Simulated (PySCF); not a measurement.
Stepwise substitution at one centre (Al CH3-OH). Isolated molecules, 0 K electronic values unless said otherwise. One relaxed conformer stands for each flexible species; it need not be the lowest. Strings in code marks are SMILES.

Computed with r2SCAN-D4/def2-TZVP (PySCF 2.14.0). All candidates: neutral, multiplicity 1. Excitations are Tamm–Dancoff values on a coarser integration grid. The basis has no diffuse functions, so Rydberg states are missing or too high.

S1 excitation (TDA): 6.86 eV
LUMO: -0.77 eV
HOMO–LUMO gap: 6.91 eV

Problem. Identify which member has these values.
A. `[CH3][Al]([CH3])[CH3]`
B. `[OH][Al]([OH])[OH]`
C. `[CH3][Al]([CH3])[OH]` (C–Al–O–H torsion 2°)
D. `[CH3][Al]([OH])[OH]` (O–Al–O–H torsion -1°, O–Al–O–H torsion 1°)

Solution. B, `[OH][Al]([OH])[OH]`. The others give `[CH3][Al]([CH3])[OH]` (C–Al–O–H torsion 2°): 6.29 eV, -0.33 eV, 6.29 eV; `[CH3][Al]([CH3])[CH3]`: 5.75 eV, -0.76 eV, 5.77 eV; `[CH3][Al]([OH])[OH]` (O–Al–O–H torsion -1°, O–Al–O–H torsion 1°): 7.09 eV, -0.39 eV, 7.13 eV
